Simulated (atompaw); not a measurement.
Tc (Z = 43) PAW (atompaw): all-electron and pseudo phase curves

technetium (Tc), PAW, made with atompaw 4.2.0.5 (PBEsol, scalar-relativistic). Core [Kr], reference 4d5 5s0 5p0 (charge +2). Waves: 5s (bound, empty): rc 2.45 bohr; 5s channel at -0.85 Ry: rc 2.80 bohr; 5p (bound, empty): rc 2.80 bohr; 5p channel at 0.1 Ry: rc 2.80 bohr; 4d (bound): rc 2.80 bohr; 4d channel at -0.9 Ry: rc 1.45 bohr; 4f channel at 0.3 Ry: rc 2.50 bohr; 4f channel at 2.4 Ry: rc 2.50 bohr. Local part: troulliermartins scheme with l = 4 at 0 Ry, radius 2.30 bohr. Core correction: smooth core density matched at 1.85 bohr. Augmentation charge: besselshape compensation charge, radius 2.55 bohr; PAW radius 2.80 bohr; waves and projectors: custom polynom2 7 10 vanderbiltortho.

The phase is arctan(r·u′/u) with u = r·R(r), unwrapped; energies in Ry, scanned from -4 to 5 Ry. A pole is an energy at which the radial function vanishes at the test radius. The pseudo phase is shifted by a multiple of π to meet the all-electron one at the reference energy, and phase errors are pseudo minus all-electron; the curves can meet again beyond the range given. Levels narrower than the energy grid can be missing from the lists of poles.

For each channel, where are the poles, and over which energies does the pseudopotential scatter like the atom?

| channel | radius (bohr) | reference energy (Ry) | poles, all-electron | poles, pseudo | unbroken range about the reference energy with phases within 0.05 rad | phase error 1 Ry above the reference energy (rad) |
| --- | --- | --- | --- | --- | --- | --- |
| s | 2.81 | -1.35 | 0.41 | 0.41 | below 2.6 | -0.000 |
| p | 2.81 | -0.95 | 1.51 | 1.39, 2.09 | below 1.6 | -0.000 |
| d | 2.81 | -1.65 | -1.41, 3.57 | -1.41 | below 0.4 | +0.000 |
| f | 2.81 | 0.30 | 1.57 | 1.57 | below 3.3 | +0.001 |

Note: ghost state, extra bound levels that the all-electron valence spectrum of the same l lacks: s at -90.7 eV. A true bound ghost makes a file unfit for plane-wave use.

Phases in the f channel:

```
E (Ry)  all-electron  pseudo
 -4.00         1.389   1.389
 -3.52         1.376   1.377
 -3.04         1.360   1.361
 -2.56         1.341   1.341
 -2.08         1.314   1.315
 -1.60         1.276   1.277
 -1.12         1.216   1.217
 -0.64         1.105   1.106
 -0.16         0.822   0.823
  0.32        -0.240  -0.240
  0.80        -1.213  -1.212
  1.28        -1.484  -1.483
  1.76        -1.617  -1.616
  2.24        -1.729  -1.729
  2.72        -1.893  -1.892
  3.20        -2.372  -2.344
  3.68        -3.871  -3.764
  4.16        -4.396  -4.344
  4.64        -4.549  -4.511
```

Time and hardware: the atompaw run behind this needed 1.5 s of wall time on one thread (processor not recorded).
